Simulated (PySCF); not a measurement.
Job file and geometry (Å, from GFN2-xTB) of an NMR shielding run on `C[O][Al@@H-]([AsH2+]C)[CH](C)C`, C$_{5}$H$_{16}$AlAsO, GIAO PBE0/pcSseg-1 NMR shielding, non-relativistic, gas phase (PySCF 2.14.0, density-fitted response routines); density fitting, a coarse starting grid and PySCF grid level 2 are the driver's defaults:

```
$ OMP_NUM_THREADS=1 python probes_run.py task.json out

{"job": {"kind": "nmr", "xc": "PBE0", "basis": "pcSseg-1"}, "charge": 0, "multiplicity": 1}
C      1.916683    -2.642646     0.329692
O      0.917453    -1.719105     0.643494
Al    -0.316276    -0.701886     1.078958
As     1.064570     1.503500     0.458630
C      2.230348     1.145587    -1.079150
C     -1.963194    -0.285886    -0.031067
C     -1.737780     0.359295    -1.403287
C     -2.711346     0.684512     0.888150
H      1.847962    -2.932749    -0.722478
H      1.810017    -3.536871     0.948408
H      2.903610    -2.207223     0.513902
H     -0.371166    -0.401141     2.597040
H      1.281706     3.001895     0.466263
H      2.110334     1.335191     1.505029
H      1.763119     1.521640    -1.990310
H      2.345909     0.067281    -1.179380
H      3.211110     1.604946    -0.965602
H     -2.617864    -1.155324    -0.193493
H     -2.684694     0.621500    -1.878778
H     -1.198678    -0.319708    -2.064415
H     -1.151281     1.281651    -1.300070
H     -2.935541     0.202016     1.840217
H     -2.081065     1.557513     1.097718
H     -3.645670     1.035775     0.448084
```

Problem. Write the output of this run.

Solution. 
```
coarse grid: 84320 points
cycle   1  E = -2752.5402486779  dE = -3.919e-01  |g| = 1.108e+00  |ddm| = 4.203e+00
cycle   2  E = -2752.2043720685  dE =  3.359e-01  |g| = 1.621e+00  |ddm| = 2.251e+00
cycle   3  E = -2752.6949710616  dE = -4.906e-01  |g| = 3.185e-01  |ddm| = 1.795e+00
cycle   4  E = -2752.7117434783  dE = -1.677e-02  |g| = 8.966e-02  |ddm| = 2.740e-01
cycle   5  E = -2752.7131658155  dE = -1.422e-03  |g| = 2.524e-02  |ddm| = 9.614e-02
cycle   6  E = -2752.7133320104  dE = -1.662e-04  |g| = 6.125e-03  |ddm| = 2.933e-02
cycle   7  E = -2752.7133393398  dE = -7.329e-06  |g| = 1.333e-03  |ddm| = 5.646e-03
final grid: 178168 points
cycle   8  E = -2752.7134443180  dE = -1.081e-07  |g| = 1.541e-03  |ddm| = 3.733e-03
cycle   9  E = -2752.7134441244  dE =  1.937e-07  |g| = 1.882e-03  |ddm| = 2.837e-03
cycle  10  E = -2752.7134448068  dE = -6.824e-07  |g| = 1.522e-04  |ddm| = 1.494e-03
cycle  11  E = -2752.7134448113  dE = -4.571e-09  |g| = 3.867e-05  |ddm| = 1.472e-04
cycle  12  E = -2752.7134448116  dE = -2.319e-10  |g| = 6.061e-06  |ddm| = 3.120e-05
converged SCF energy = -2752.7134448116

GIAO shielding tensors (ppm)
atom      isotropic    diamagn.    paramagn.     s11        s22        s33       span
  0 C      130.929     239.130    -108.201    103.364    105.262    184.161     80.796
  1 O      305.062     403.987     -98.926    248.214    303.955    363.016    114.802
  2 Al     434.634     797.231    -362.597    384.711    411.350    507.840    123.129
  3 As    1726.814    2880.577   -1153.763   1590.038   1705.800   1884.602    294.565
  4 C      189.012     250.366     -61.354    181.831    190.555    194.650     12.819
  5 C      173.282     250.082     -76.799    167.459    174.176    178.212     10.753
  6 C      161.137     249.346     -88.209    148.136    152.970    182.305     34.169
  7 C      166.948     248.016     -81.068    152.561    162.300    185.983     33.421
  8 H       27.430      28.959      -1.528     23.109     24.875     34.307     11.198
  9 H       27.348      26.715       0.633     22.593     24.705     34.746     12.153
 10 H       27.543      28.452      -0.909     22.627     25.775     34.226     11.599
 11 H       27.408      31.209      -3.802     24.425     24.992     32.806      8.380
 12 H       27.488      30.233      -2.746     20.431     22.154     39.878     19.447
 13 H       28.412      31.954      -3.542     22.124     22.737     40.375     18.251
 14 H       30.815      31.091      -0.276     25.255     28.305     38.886     13.630
 15 H       30.385      32.830      -2.445     23.872     29.321     37.962     14.089
 16 H       30.238      28.627       1.612     23.662     27.156     39.897     16.235
 17 H       31.059      32.270      -1.212     26.596     28.996     37.584     10.988
 18 H       30.461      30.907      -0.446     25.796     27.915     37.671     11.875
 19 H       30.244      32.983      -2.739     26.129     28.304     36.300     10.171
 20 H       31.154      33.900      -2.746     26.159     31.683     35.619      9.460
 21 H       30.530      29.805       0.726     25.699     27.883     38.009     12.310
 22 H       31.126      31.244      -0.118     26.097     32.405     34.877      8.780
 23 H       30.718      29.281       1.437     26.633     27.744     37.778     11.145
```

Relativistic effects, spin–orbit coupling among them, are left out; they matter for As and for the light atoms bonded to it.

Size and cost of the density-fitted run: 247 basis functions, 2 min wall time on 1 thread of an Arm Neoverse N1, shared host; peak memory 1.1 GiB.
